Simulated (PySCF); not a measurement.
Input of a run (PBE0-D3(BJ)/def2-SVP geometry optimisation, gas phase (PySCF 2.14.0)), started from GFN2-xTB:
```
{"job": {"xc": "PBE0", "basis": "def2-SVP", "d3": "d3bj", "grid": 2, "kind": "geom"}, "charge": 0, "multiplicity": 1}
N      4.091984     0.023447     0.644728
C      2.960155     0.017676     0.466225
C      1.562271     0.010106     0.245419
C      0.880382     1.217766     0.075552
C     -0.480907     1.203202    -0.139035
C     -1.175274    -0.007658    -0.186744
C     -2.628898    -0.003168    -0.417128
O     -3.300060     0.982347    -0.576080
C     -0.487326    -1.209584    -0.016519
C      0.875177    -1.205516     0.198919
H      1.425470     2.149078     0.114066
H     -1.035650     2.119727    -0.274183
H     -3.080364    -1.015040    -0.434600
H     -1.028408    -2.144087    -0.054432
H      1.417034    -2.130305     0.331898
```

Output (energies in Eh, forces in Eh/bohr):
```
step   0  E = -437.00004064  max force = 0.034053
step   1  E = -437.00161385  max force = 0.001424
step   2  E = -437.00161161  max force = 0.001286
step   3  E = -437.00161975  max force = 0.000581
step   4  E = -437.00162067  max force = 0.000404
optimisation converged
```

Question: Summarise the run.

Answer: The energy falls by 0.043 eV over 5 energy and gradient evaluations, the largest force component goes from 0.0341 to 4.0e-04 Eh/bohr, and the atoms move by 0.019 Å rms after alignment. The bond that changes most is C2–C3 (nitrile carbon to substituted aromatic carbon), which lengthens by 0.017 Å. Bonds longer at the end by more than 0.005 Å: 12 of 15; shorter: 0. The energy rose by more than 1e-6 Eh at step 2. The first step brought 100 % of the lowering.

Question: What are the final bond lengths?

Answer: N1≡C2 1.159 Å, C2–C3 1.433 Å, C3–C4 1.406 Å, C4–C5 1.386 Å, C5–C6 1.400 Å, C6–C7 1.484 Å, C7=O8 1.204 Å, C6–C9 1.398 Å, C9–C10 1.389 Å, C3–C10 1.403 Å, C4–H11 1.091 Å, C5–H12 1.092 Å, C7–H13 1.120 Å, C9–H14 1.094 Å, C10–H15 1.091 Å. Numbering counts from 1 in the input's order; the species is `N#Cc1ccc(C=O)cc1` (4-cyanobenzaldehyde).

The run used 165 basis functions and 38 SCF cycles in all.

PBE0-D3(BJ)/def2-SVP frequencies: not computed here. The numbers are those of one conformer.

The values belong to the conformer `[N:1]#[C:2][c:3]1[cH:4][cH:5][c:6]([CH:7]=[O:8])[cH:9][cH:10]1`: C5–C6–C7–O8 0°.

Run time: the PBE0-D3(BJ)/def2-SVP geometry optimisation behind this (15 atoms in its input) took 43 s of wall time on one thread of AMD EPYC 9R14, with a peak memory of 0.77 GiB. The host was shared with other jobs, which can slow a run.
